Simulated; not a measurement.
Results of a calculation; reference values are marked as such.
Numerical settings for neutral astatine, [Hg] 6p5. Code: a radial shooting solver on a logarithmic mesh with Libxc functionals. Model: scalar-relativistic Kohn-Sham, SCAN, spin-unpolarised, spherical densities, finite nucleus; meta-GGA in the generalised Kohn-Sham scheme; Fermi nuclear charge, rms radius 5.5391 fm. The defaults (mesh step 0.008 in ln r, mesh end at 40 bohr or more with all orbitals vanishing there, Anderson mixing 0.5 over 9 steps, residual threshold near 1e-9 with the energy settled to 1e-9 hartree or 1e-11 of itself, here a cap of 94 iterations) give E = -22863.455 hartree and 6p at -6.936 eV in 14 iterations. Times are rough (one thread of a shared host). Changes against that run (0 stands for a change within the tolerance of the run):

setting                    iterations         converged  E (mhartree)  e(6p) (meV)  CPU (s)
mesh step in ln r 0.12              4                no      diverged            -     0.01
mesh step in ln r 0.012            13               yes        +0.254      -0.0358     0.08
mesh step in ln r 0.02             13               yes         -21.9        +1.26     0.05
mesh end (bohr) 20                 14               yes        -0.178            0     0.12
mesh end (bohr) 2                  12  level above zero     +2.36e+04    +1.21e+05      0.1
residual threshold 1e-16           94                no             0            0     0.39
residual threshold 0.001           12               yes      -0.00109     +0.00489     0.12
mixing 0.2                         17               yes             0            0     0.15
linear mixing, mixing 0.8          49               yes             0     +0.00955     0.41
linear mixing, mixing 0.2          72               yes             0     +0.00296     0.51
mixing history 2                   18               yes             0            0     0.15
iteration cap 2                     2                no     +1.54e+03    -5.05e+03     0.03

Settled on a wrong energy, with an occupied level pushed above zero by the early mesh end: mesh end (bohr) 2 (+23.6 hartree). Apart from these: settings that end as converged yet miss the energy by more than 1 mhartree: mesh step in ln r 0.02 (-0.0219 hartree). A mesh that ends early acts as a hard wall.

Hardware used for the timed runs behind this: one thread of Intel Xeon 6975P-C. The machines were shared with other jobs.
